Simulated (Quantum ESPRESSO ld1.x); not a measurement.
All-electron atom: Mg4+ in [He] 2s2 2p4 (the NIST ground configuration).

Calculated with ld1.x of Quantum ESPRESSO 7.5: Dirac Kohn-Sham, PW91, spin-unpolarised, spherical densities, point nucleus; open shells fill j = l - 1/2 first.

Energy parts (eV):
total: -5236.1
kinetic: 5247.1
electron-nucleus: -11889.4
Hartree: 1788.3
exchange-correlation: -382.1

Orbitals (lengths in bohr, moments of r in powers of bohr; <r^-3> diverges for s and p1/2; r(90%) holds 90 % of the orbital's charge):
orbital	occ.	eigenvalue (eV)	<r^4>	<r^2>	<r^-3>	r(90%)	small-component weight
1s1/2	2	-1359.70	0.001364	0.02293	-	0.233	1.79e-03
2s1/2	2	-160.831	0.4497	0.5000	-	1.02	2.67e-04
2p1/2	2	-129.254	0.4394	0.4554	-	1.00	2.50e-04
2p3/2	2	-128.894	0.4434	0.4577	31.26	1.01	2.49e-04

The highest occupied level is 2p3/2 at -128.89 eV. Summed over all electrons, <r^2> = 2.872 bohr^2, which gives a Langevin (diamagnetic) susceptibility term of -2.27 x 10^-6 cm^3/mol. The density falls to 0.001 e/bohr^3 at r = 1.90 bohr.

Run on one thread of a shared host, so times are rough (Intel(R) Xeon(R) Processor @ 2.60GHz): 0.61 s of CPU time, 0.64 s wall, 28 iterations on 1887 mesh points.
